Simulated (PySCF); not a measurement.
# What settings do to a single point of [Ra(NCS)]+

The sound run of [Ra(NCS)]+ (singlet) uses PySCF 2.14.0, RKS PBE0, Ra CRENBL with ECP78, N def2-SVP, C def2-SVP, S def2-SVP; non-relativistic Hamiltonian with scalar-relativistic core potentials where named; density fitting; no spin-orbit coupling, grid (50, 194), threshold 1e-8 Eh and 55 cycles, at the relaxed geometry:

```xyz
4

Ra    0.0000    0.0000   -0.7130
N     0.0000    0.0000    1.7054
C     0.0000    0.0000    2.9150
S     0.0000    0.0000    4.4891
```

There Ra1 has a Mulliken charge of 1.56 e and the dipole about the centre of mass is 10.60 D. Each run below changes one thing and starts from free metal ions and neutral atoms unless it says otherwise; with 55 cycles, smearing, a level shift and second-order steps follow where DIIS fails, and their cycles count. Energy shifts count from the sound run.

```
                                                       change    outcome  cycles  energy shift (eV)  largest force component (eV/Å)  charge on Ra1 (e)  dipole about the centre of mass (D)
start from a density of up to 30 smeared cycles (not counted)  converged       8             0.0000                            0.00               1.56                                10.60
             charge changed by +1, spin kept, limit 92 cycles    refused       –                  –                               –                  –                                    –
                                              threshold 1e-06  converged      12             0.0000                            0.01               1.56                                10.61
                       N2 put 1.1 Å from Ra1, limit 93 cycles  converged      23              67.45                          255.63               2.76                                 4.28
```

Problem. How does the run with this change end: all coordinates × 1.05?

Solution. outcome converged, cycles 13, energy shift (eV) 0.39, largest force component (eV/Å) 4.14, charge on Ra1 (e) 1.57, dipole about the centre of mass (D) 11.85.

Unsound on purpose, so not properties of the compound: N2 put 1.1 Å from Ra1, limit 93 cycles.

Forces carry noise of the integration grid, about 0.01 to 0.03 eV/Å.

Timing: 6 of the runs behind this (PySCF; inputs of 4 atoms) needed 1.7 to 9.2 s of wall time each (median 2.1 s), on 2 threads of Arm Neoverse V1. The hosts were shared with other jobs.
